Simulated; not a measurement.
Start from `[F][Zn-]1[O]C(C(F)(F)F)=CC(C(F)(F)F)=[O+]1` and change one atom or group to get `[OH][Zn-]1[O]C(C(F)(F)F)=CC(C(F)(F)F)=[O+]1`.

PBE0-D4/def2-TZVP geometries, multiplicity 1. Each molecule was computed in one conformer, which needn't be the lowest.

Scalar relativity is left out up to krypton.

| property | `[F][Zn-]1[O]C(C(F)(F)F)=CC(C(F)(F)F)=[O+]1` |
| --- | --- |
| HOMO energy (B3LYP/def2-TZVPP) / eV | -8.52 |
| HOMO energy (PBE0/def2-TZVPP) / eV | -8.71 |
| HOMO–LUMO gap (ωB97M-V/def2-TZVPP) / eV | 9.50 |
| size of the dipole moment (PBE/def2-TZVPP) / D | 2.95 |
| HOMO energy (PBE/def2-TZVPP) / eV | -7.44 |
| HOMO–LUMO gap (B3LYP/def2-TZVPP) / eV | 4.87 |

**Question.** What does the change do to each property? (Best estimate.)

**Answer.** The calculation gave: 
| property | `[OH][Zn-]1[O]C(C(F)(F)F)=CC(C(F)(F)F)=[O+]1` | shift |
| --- | --- | --- |
| HOMO energy (B3LYP/def2-TZVPP) / eV | -7.94 | 0.58 |
| HOMO energy (PBE0/def2-TZVPP) / eV | -8.17 | 0.54 |
| HOMO–LUMO gap (ωB97M-V/def2-TZVPP) / eV | 9.42 | -0.08 |
| size of the dipole moment (PBE/def2-TZVPP) / D | 1.72 | -1.23 |
| HOMO energy (PBE/def2-TZVPP) / eV | -6.63 | 0.81 |
| HOMO–LUMO gap (B3LYP/def2-TZVPP) / eV | 4.59 | -0.28 |

With PBE0 the HOMO rises by 0.54 eV and the LUMO rises by 0.30 eV, so the gap narrows by about 0.24 eV. PBE moves the HOMO by 0.81 eV and ωB97M-V by 0.38 eV. Dipoles are sizes alone; their direction can turn.

B3LYP here is the variant with VWN-RPA as its local correlation; programs differ in this.

Wall times of runs on species here (16 to 17 atoms): PBE0-D4/def2-TZVPP single point (2 runs), 3 to 3.5 s each; B97M-V/def2-TZVPP single point (2 runs), 4.9 to 5 s each; wB97M-V/def2-TZVPP single point (2 runs), 4.5 to 5.5 s each; PBE0-D4/def2-TZVP relaxation (2 runs), 36 to 77 s each; PBE0-D4/def2-TZVP vibrational analysis, 2.5 min. They ran on one NVIDIA H100 GPU, with 11 threads of AMD EPYC 7R13 (where recorded). Some hosts were shared with other jobs. The program was a development build.
